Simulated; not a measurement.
The numbers below are computed, except where a source is named.
Species: neutral curium. Configuration: [Rn] 5f7 6d1 7s2 (the NIST ground configuration). Level of theory: non-relativistic Kohn-Sham, PBE, spin-polarised, spherical densities, point nucleus; open shells are filled with parallel spins first (spin-orbit coupling, left out, can overturn this in heavy ions); relativity is left out, which matters for an element this heavy (a radial shooting solver on a logarithmic mesh with Libxc functionals).

Unscreened Slater integrals over Kohn-Sham orbitals (hartree). They are taken over the spin-up orbitals.

F0(7s,7s): 0.20340
F0(7s,6d): 0.23794
G2(7s,6d): 0.063700
F0(7s,5f): 0.26236
G3(7s,5f): 0.0088226
F0(7s,6p): 0.25385
G1(7s,6p): 0.015394
F0(6d,6d): 0.33107
F2(6d,6d): 0.16988
F4(6d,6d): 0.11126
F0(6d,5f): 0.42297
F2(6d,5f): 0.12338
F4(6d,5f): 0.062193
G1(6d,5f): 0.057437
G3(6d,5f): 0.045458
G5(6d,5f): 0.034920
F0(6d,6p): 0.39233
F2(6d,6p): 0.18554
G1(6d,6p): 0.21068
G3(6d,6p): 0.13070
F0(5f,5f): 0.81913
F2(5f,5f): 0.41043
F4(5f,5f): 0.26909
F6(5f,5f): 0.19797
F0(5f,6p): 0.59477
F2(5f,6p): 0.24363
G2(5f,6p): 0.13613
G4(5f,6p): 0.10401
F0(6p,6p): 0.51054
F2(6p,6p): 0.27940

Derived for the open shells (J is the average intra-shell exchange parameter used in DFT+U). 5f: F4/F2 = 0.656, F6/F2 = 0.482, J = (286 F2 + 195 F4 + 250 F6)/6435 = 0.03409 hartree. 6d: Racah B = F2/49 - 5 F4/441 = 0.002206 hartree, C = 35 F4/441 = 0.008830 hartree, C/B = 4.00, F4/F2 = 0.655, J = (F2 + F4)/14 = 0.02008 hartree.

Cost: the calculation behind this took 2.6 s on one thread (processor not recorded).
